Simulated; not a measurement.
Compare A (`[SiH3]C1[SiH2][Te]1`) with its isomer B (`C1[SiH2][SiH2][Te]1`).

Gas-phase electronic energies from the program, PBE0-D4/def2-TZVP geometries. CCSD(T)/CBS is the MP2 limit (def2-TZVPP, def2-QZVPP) plus CCSD(T) − MP2 in def2-TZVPP, frozen cores. DFT in def2-TZVPP. B3LYP here is the variant with VWN-RPA as its local correlation; programs differ in this. def2 core potentials past Kr. For Te outer-core shells are correlated without core-valence functions, which leaves a few kJ/mol of doubt a bond.

(1) Which isomer does CCSD(T)/CBS put lower? Give the gap. (An estimate is asked.)

(2) Give E(B) − E(A) in kJ/mol with CCSD(T)/def2-TZVPP, B3LYP, ωB97M-V, CCSD/def2-TZVPP, HF/def2-TZVPP, B2PLYP, MP2/def2-TZVPP. (Best estimate.)

Largest T1 diagnostic: 0.012.

Answers

(1) The calculation gave: B, by 33.7 kJ/mol.

(2) The calculation gave: CCSD(T)/def2-TZVPP -32.9, B3LYP -34.1, ωB97M-V -33.4, CCSD/def2-TZVPP -34.1, HF/def2-TZVPP -31.6, B2PLYP -29.9, MP2/def2-TZVPP -22.6. None reverses the order clearly.

Wall-clock times of runs on species here (10 atoms): PBE0-D4/def2-TZVPP single point (2 runs), 3.1 to 3.3 s each; CCSD(T)/def2-TZVPP single point (2 runs), 2.4 to 2.7 min each. They ran on 4 threads of Arm Neoverse V2. The hosts were shared, and the program was a development build.
